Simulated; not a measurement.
Species: Po+. Configuration: [Xe] 4f14 5d10 6s1 6p4 (not the ground configuration).

Method: Dirac Kohn-Sham, PBEsol, spin-unpolarised, spherical densities, point nucleus; open shells fill j = l - 1/2 first; computed with a radial shooting solver on a logarithmic mesh with Libxc functionals.

Energy parts (eV):
part                       energy
total                  -605213.42
kinetic                 711318.02
electron-nucleus      -1536824.50
Hartree                 231201.77
exchange-correlation    -10908.70

Orbitals (lengths in bohr, moments of r in powers of bohr; r(90%) holds 90 % of the orbital's charge):
orbital  occ.  eigenvalue (eV)  r(90%)       <r^4>  small-component weight
1s1/2       2        -93092.83  0.0285   3.133e-07                1.03e-01
2s1/2       2        -16793.95   0.102  0.00004444                2.39e-02
2p1/2       2        -16141.79  0.0887  0.00002607                2.40e-02
2p3/2       4        -13686.06   0.101  0.00004328                2.10e-02
3s1/2       2        -4082.394   0.248    0.001599                8.09e-03
3p1/2       2        -3787.804   0.240    0.001380                8.04e-03
3p3/2       4        -3236.104   0.263    0.002001                7.15e-03
3d3/2       4        -2755.707   0.237    0.001301                7.04e-03
3d5/2       6        -2639.210   0.243    0.001453                6.80e-03
4s1/2       2        -956.4255   0.531     0.03446                2.82e-03
4p1/2       2        -827.8752   0.538     0.03608                2.72e-03
4p3/2       4        -690.9028   0.587     0.05133                2.38e-03
4d3/2       4        -482.4147   0.607     0.05795                2.17e-03
4d5/2       6        -456.8635   0.623     0.06424                2.09e-03
4f5/2       6        -185.6109   0.673     0.08918                1.73e-03
4f7/2       8        -179.6323   0.682     0.09423                1.70e-03
5s1/2       2        -181.0449    1.15      0.7701                7.92e-04
5p1/2       2        -135.7619    1.23       1.011                7.03e-04
5p3/2       4        -108.5122    1.36       1.499                5.93e-04
5d3/2       4         -44.7500    1.71       3.762                4.05e-04
5d5/2       6         -41.2768    1.77       4.333                3.80e-04
6s1/2       1         -25.6297    2.90       30.46                1.41e-04
6p1/2       2         -15.6293    3.49       64.07                9.77e-05
6p3/2       2         -12.7051    3.93       102.5                7.66e-05

The highest occupied level is 6p3/2 at -12.705 eV. The density falls to 0.001 e/bohr^3 at r = 4.38 bohr. Summed over all electrons, <r^2> = 63.56 bohr^2, which gives a Langevin (diamagnetic) susceptibility term of -50.3 x 10^-6 cm^3/mol.

Run on one thread of a shared host, so times are rough (Arm Neoverse N1): 0.25 s of CPU time, 0.25 s wall, 14 iterations on 2648 mesh points.
